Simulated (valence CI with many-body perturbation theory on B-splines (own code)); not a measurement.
Values are calculated unless marked as measured or tabulated.
# Rn14+ in three bases

Level of theory: relativistic CI+MBPT: four valence electrons over a frozen Dirac-Fock core [Xe] 4f14, a basis of 7 s, 7 p, 8 d, 6 f, 4 g, 1 h functions for each j, with the one-electron correlation potential Σ1, the two-electron term Σ2, the three-electron term Σ3, Breit, model QED; selected CI, second order for the rest, scaled by the run's own slope (own B-spline code, finite nucleus).

No measured spectrum was set against this ion. As an estimate, terms of the open shell hold to 2 to 4 % of their energy, and close levels can change places. Only levels of the ground parity were solved; by the run's estimate the other parity begins above the list, which can be wrong where configurations are misplaced.

The reference run has the lowest level (5d3/2^4) J=0 and an ionisation energy of 294.403 eV. Its largest variational space holds 19999 state functions.

Levels are named by their leading jj configuration (3d3/2^4 stands for four electrons in 3d with j = 3/2), which in mixed levels can hold well under half, so a name can repeat and another be missing. Letters in brackets count levels of one name in rising energy.

Changed runs:
A. basis 6 s, 6 p, 5 d, 5 f, 1 g
B. basis 5 s, 5 p, 4 d, 4 f

Excitation energies of the reference run in cm⁻¹, and shifts in cm⁻¹:

| Level | Reference | A | B |
| --- | --- | --- | --- |
| (5d3/2^3 5d5/2) J=1 | 32711 | -195 | -435 |
| (5d3/2^3 5d5/2) J=2 | 48777 | -175 | -175 |
| (5d3/2^3 5d5/2) J=4 | 51680 | +13 | +397 |
| (5d3/2^3 5d5/2) J=3 | 55161 | -95 | +155 |
| (5d3/2^2 5d5/2^2) J=0 [a] | 80225 | -133 | -255 |
| (5d3/2^2 5d5/2^2) J=4 [a] | 83965 | -156 | -37 |
| (5d3/2^2 5d5/2^2) J=2 [a] | 85255 | -29 | +532 |
| (5d3/2^2 5d5/2^2) J=3 [a] | 86749 | -123 | +249 |
| (5d3/2^2 5d5/2^2) J=5 | 93739 | -36 | +567 |
| (5d3/2^2 5d5/2^2) J=1 | 97052 | -37 | +515 |
| (5d3/2^2 5d5/2^2) J=6 | 98922 | +32 | +811 |
| (5d3/2^2 5d5/2^2) J=4 [b] | 104769 | +48 | +837 |
| Ionisation energy (eV) | 294.403 | -0.064 | -0.138 |

Run times: 3 timed runs behind this needed 49 to 77 s of wall time each, on one thread of Arm Neoverse V2. The hosts were shared, so the times are rough.
